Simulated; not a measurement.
Species: BeCl2, net charge 0, triplet state. 
Geometry from a B3LYP-D3(BJ)/def2-TZVP optimisation:
```xyz
3

Be     0.8016     0.4652     0.9512
Cl     0.8570     0.1587    -1.0180
Cl    -1.0456    -0.2682     0.7942
```
Charge 0, spin multiplicity 3.

Parts of the frozen-core correlation energy in def2-SVP (hartree). Frozen orbitals: 11; correlated occupied orbitals by spin: 9 and 7; virtual: 25 and 27.

```tsv
term	value
reference (HF)	-933.30934
MP2 opposite-spin	?
MP2 same-spin	-0.07582
CCSD correlation	?
(T)	?
CCSDT minus CCSD(T)	-0.00100
T1 diagnostic	0.012
largest doubles amplitude	0.062
<S^2> of the reference	2.014
```

Problem. Fill in the missing entries.

Solution. 
- MP2 opposite-spin, value: -0.20205
- CCSD correlation, value: -0.30601
- (T), value: -0.00710
